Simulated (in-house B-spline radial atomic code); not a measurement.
Configurations of Ac⁴⁺, with energies counted from [Xe] 4f14 5d10 6s2 6p5. Method: Dirac-Hartree-Fock, average of configuration, Fermi nucleus of rms radius 5.66974 fm. Calculated with a radial B-spline atomic code at the basis-set limit. Energies include first-order Breit, QED and recoil terms.

Occupations are held fixed; configurations that lie above the ionisation limit could autoionise.

| configuration | E - E(ref) (eV) | highest orbital | its <r> (bohr) |
| --- | --- | --- | --- |
| [Xe] 4f14 5d10 6s1 6p6 | 24.115 | 6p3/2 | 1.932 |
| [Xe] 4f14 5d10 6s2 6p4 10f1 | 52.887 | 10f7/2 | 19.75 |
| [Xe] 4f14 5d9 6s2 6p6 | 64.679 | 6p3/2 | 1.893 |
| [Xe] 4f14 5d10 6s1 6p5 8f1 | 73.247 | 8f7/2 | 10.85 |
| [Xe] 4f14 5d10 6s1 6p5 7g1 | 74.688 | 7g7/2 | 12.33 |
| [Xe] 4f14 5d9 6s2 6p5 9g1 | 120.13 | 9g7/2 | 21.77 |
| [Kr] 4d9 4f14 5s2 5p6 5d10 5f1 6s2 6p5 | 664.32 | 5f7/2 | 1.471 |
| [Kr] 4d9 4f14 5s2 5p6 5d10 6s2 6p5 9g1 | 699.86 | 9g7/2 | 21.79 |

Question: Order these further configurations by energy, lowest first.
A. [Xe] 4f14 5d10 6s1 6p5 9f1
B. [Xe] 4f13 5d10 6s2 6p5 9s1
C. [Xe] 4f14 5d10 6s1 6p5 8d1
D. [Xe] 4f14 5d10 6s1 6p5 6d1
E. [Xe] 4f14 5d9 6s2 6p5 9f1

Answer: D (46.561 eV), C (69.549 eV), A (75.423 eV), E (118.03 eV), B (344.09 eV).

Question: How far above the reference does [Xe] 4f14 5d10 5f1 6s2 6p4 lie?

Answer: 21.969 eV; its least bound orbital is 5f7/2 with <r> = 1.61 bohr.

Question: How far above the reference does [Xe] 4f14 5d10 6s2 6p4 10g1 lie?

Answer: 54.321 eV; its least bound orbital is 10g7/2 with <r> = 27.48 bohr.

Question: How far above the reference does [Xe] 4f13 5d10 5g1 6s2 6p5 lie?

Answer: 342.51 eV; its least bound orbital is 5g7/2 with <r> = 5.327 bohr.

Time and hardware: 17 timed runs behind this took 1.2 to 3.5 s of wall time each (median 1.5 s), on one thread (processor not recorded).
